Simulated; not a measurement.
Spin states of [HTe]+, started from a rough xTB geometry. Each multiplicity (1, 3) was relaxed separately, from its own PBE0/def2-TZVP with def2 ECPs geometry; that of the singlet:

```xyz
2

Te     0.0579    -0.0500    -0.8306
H     -0.0579     0.0500     0.8306
```

Charge 1. Energies are electronic, without zero-point terms. Only these multiplicities were tried. The multiplicity alone is fixed; the spatial state is the one that the search reached.

Results with frozen-core CCSD(T)/def2-TZVP with def2 ECPs (restricted for the singlet, unrestricted otherwise):

```
state    ΔE (kcal/mol)  <S²> of the reference  point group     bonding  Hessian
-------  -------------  ---------------------  -----------  ----------  -------
singlet           30.2                   0.00          C∞v  same bonds  minimum
triplet            0.0                   2.02          C∞v  same bonds  minimum
```

- singlet: Bond lengths (Å): Te1–H2 1.664.
- triplet: Bonds (Å): Te1–H2 1.668.

Frozen orbitals beyond the core potentials: 4. Spin–orbit coupling is left out, which matters for heavy atoms.
singlet: The log notes that the restricted HF determinant, a minimum among restricted ones, is lowered by spin polarisation, as is common in HF with low-lying triplets, stretched bonds or diradicals.
singlet: A triplet lies lower and the symmetry allows degenerate orbitals, so this restricted singlet may rest on one determinant of a state that needs two.
